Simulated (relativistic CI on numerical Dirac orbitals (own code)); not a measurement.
# Inner-shell lines of Yb⁶⁴⁺

Method of calculation: Dirac-Coulomb-Breit CI, KLI orbitals optimised for each configuration, model QED, unscaled Slater integrals (own radial code, finite nucleus).

Configurations in the expansion: 1s2.2s2.2p2, 1s.2s2.2p3, 1s.2s2.2p2.3p, 1s.2s.2p3.3p, 1s2.2s.2p3, 1s.2s.2p4. Levels of other configurations are missing.

The table holds the strongest lines. The upper levels have an inner-shell vacancy. Auger decay, open to those above the ionisation limit, is not computed, and radiative decays to configurations outside the model are missing too. Absolute energies can be off by a few tenths of a per cent, so close lines can change order. LS names give the leading component, which can be well under half, for lower levels too. Brackets number the levels in order of energy.

```csv
λ (Å),Upper,Lower,A (s⁻¹),gA (s⁻¹)
0.239025,1s.2s.2p4 5P_3 [24],1s2.2s.2p3 3D°_3 [9],5.64e+15,3.95e+16
0.238824,1s.2s.2p4 5P_3 [24],1s2.2s.2p3 5S°_2 [8],7.55e+15,5.29e+16
0.238769,1s.2s.2p4 3D_3 [33],1s2.2s.2p3 3P°_2 [14],9.19e+15,6.43e+16
0.238737,1s.2s2.2p3 3P°_2 [16],1s2.2s2.2p2 3P_1 [2],7.08e+15,3.54e+16
0.238697,1s.2s2.2p3 3D°_3 [19],1s2.2s2.2p2 3P_2 [6],9.43e+15,6.60e+16
0.23861,1s.2s2.2p3 1P°_1 [17],1s2.2s2.2p2 1D_2 [3],1.21e+16,3.62e+16
0.233692,1s.2s.2p4 3D_1 [27],1s2.2s.2p3 3D°_1 [5],2.27e+16,6.82e+16
0.233626,1s.2s.2p4 3P_2 [25],1s2.2s.2p3 3P°_2 [4],2.08e+16,1.04e+17
0.233624,1s.2s2.2p3 1P°_1 [17],1s2.2s2.2p2 3P_0 [1],1.74e+16,5.21e+16
0.233615,1s.2s.2p4 3D_3 [33],1s2.2s.2p3 3D°_3 [9],1.23e+16,8.62e+16
0.233526,1s.2s.2p4 5P_2 [32],1s2.2s.2p3 5S°_2 [8],1.16e+16,5.80e+16
0.233505,1s.2s.2p4 1P_1 [37],1s2.2s.2p3 1D°_2 [12],2.13e+16,6.40e+16
0.233445,1s.2s2.2p3 3S°_1 [20],1s2.2s2.2p2 3P_1 [2],2.17e+16,6.51e+16
0.233358,1s.2s2.2p3 1D°_2 [21],1s2.2s2.2p2 1D_2 [3],2.06e+16,1.03e+17
0.233291,1s.2s2.2p3 3P°_2 [30],1s2.2s2.2p2 3P_2 [6],1.36e+16,6.82e+16
0.233286,1s.2s.2p4 3D_2 [35],1s2.2s.2p3 3D°_3 [9],1.63e+16,8.13e+16
0.233224,1s.2s.2p4 3P_1 [34],1s2.2s.2p3 5S°_2 [8],1.95e+16,5.85e+16
0.233214,1s.2s.2p4 1D_2 [39],1s2.2s.2p3 1D°_2 [12],1.07e+16,5.33e+16
0.233214,1s.2s.2p4 3S_1 [40],1s2.2s.2p3 3P°_2 [14],2.20e+16,6.60e+16
0.233097,1s.2s2.2p3 1P°_1 [31],1s2.2s2.2p2 3P_2 [6],2.18e+16,6.55e+16
```

The run behind this took 0.66 s of wall time on one thread (processor not recorded).
